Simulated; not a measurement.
Input (BHLYP/def2-TZVPD):

Input:
```yaml
crystal:
  periodic: [false, false, false]
  atoms:
    - {symbol: In, position_ang: [-0.00000000, -0.00000000, -0.03780298]}
    - {symbol: H, position_ang: [0.00000000, 0.00000000, 1.85234582]}
basis:
  gaussian:
    orbitals: def2-TZVPD
hamiltonian:
  xc: {name: BHLYP}
total_charge: 1
magnetization: {spin_polarized: true, initial_magnetization: 1}
output: {forces: true}
```

End of the output:

```
integrals: 0.02 GiB planned
590 factors; integrals over basis functions are off by at most 1.1e-3 eV
mean field: 0.20 GiB planned
mean field evaluation 1: about -5178.7632 eV, gradient 1.0e1 eV
mean field evaluation 2: about -5179.2981 eV, gradient 8.8e0 eV
mean field evaluation 4: about -5179.6036 eV, gradient 4.3e-1 eV
mean field evaluation 8: about -5179.6089 eV, gradient 2.2e-2 eV
mean field evaluation 16: about -5179.6089 eV, gradient 4.9e-5 eV
mean field -5179.60889669 eV, -190.3471160885 hartree, gradient 4.9e-5 eV, S^2 0.771519; 0 other end points of the search recorded, 0 dependent functions left out
the calculation of the forces begins
reference -5179.60901143 eV, -190.3471203051 hartree; 11, 10 occupied and 54, 55 virtual orbitals, 590 factors
Total energy: -5179.60901143 eV, -190.3471203051 hartree
Atom 0 at    -0.000000    -0.000000    -0.037803 Å, force     0.000000    -0.000000     0.159306 eV/Å
Atom 1 at     0.000000     0.000000     1.852346 Å, force    -0.000000     0.000000    -0.159306 eV/Å
Dipole moment:     0.000000     0.000000     0.032736 e Å
```
